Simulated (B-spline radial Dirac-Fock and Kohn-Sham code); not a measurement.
Magnetic form factor of the 3d shell of U⁶⁹⁺

System: uranium as U⁶⁹⁺, [Ar] 3d5.

Input of the calculation (task.json; shells as n, l, electrons):

```json
{"items": [{
  "Z": 92,
  "q": 69,
  "cfg": [[1, 0, 2], [2, 0, 2], [2, 1, 6], [3, 0, 2], [3, 1, 6], [3, 2, 5]],
  "A": 238,
  "rrms": 5.8571,
  "do": ["scatter"],
  "s": [0.0, 0.05, 0.1, 0.15, 0.2, 0.25, 0.3, 0.35, 0.4, 0.45, 0.5, 0.6, 0.7, 0.8, 0.9, 1.0, 1.1, 1.2, 1.4, 1.6, 1.8, 2.0, 2.5, 3.0, 3.5, 4.0, 5.0, 6.0],
  "pz": [0, 0.1, 0.2, 0.3, 0.4, 0.5, 0.6, 0.8, 1.0, 1.2, 1.4, 1.6, 1.8, 2.0, 2.5, 3.0, 4.0, 5.0, 7.0, 10.0, 15.0, 20.0, 30.0, 40.0, 60.0, 100.0],
  "hv_scatter": [1000, 5000, 8047.8, 10000, 20000, 50000, 100000, 1000000]
}]}
```

Command: `python xray_run.py task.json out`

These are calculated numbers from an atomic code on a B-spline grid; the model is relativistic Hartree-Fock (Dirac-Fock) wave functions, averaged over the configuration. ⟨j_K⟩ is the integral of the 3d radial density with the spherical Bessel function j_K(4πsr), s = sin θ/λ.

```tsv
s (Å⁻¹)	⟨j0⟩	⟨j2⟩	⟨j4⟩
0	1.0000	0.0000	0.0000
0.05	0.9996	0.0001	0.0000
0.1	0.9986	0.0006	0.0000
0.15	0.9968	0.0013	0.0000
0.2	0.9943	0.0023	0.0000
0.25	0.9911	0.0036	0.0000
0.3	0.9872	0.0051	0.0000
0.35	0.9826	0.0069	0.0000
0.4	0.9773	0.0090	0.0000
0.45	0.9714	0.0114	0.0001
0.5	0.9648	0.0140	0.0001
0.6	0.9497	0.0199	0.0002
0.7	0.9322	0.0267	0.0003
0.8	0.9123	0.0344	0.0005
0.9	0.8903	0.0428	0.0008
1	0.8664	0.0518	0.0012
1.1	0.8407	0.0614	0.0017
1.2	0.8134	0.0714	0.0024
1.4	0.7549	0.0922	0.0042
1.6	0.6925	0.1135	0.0067
```

Radial moments of the shell: ⟨r²⟩ = 0.01946, ⟨r⁴⟩ = 0.0006339, ⟨r⁶⟩ = 3.110e-05 in powers of bohr.
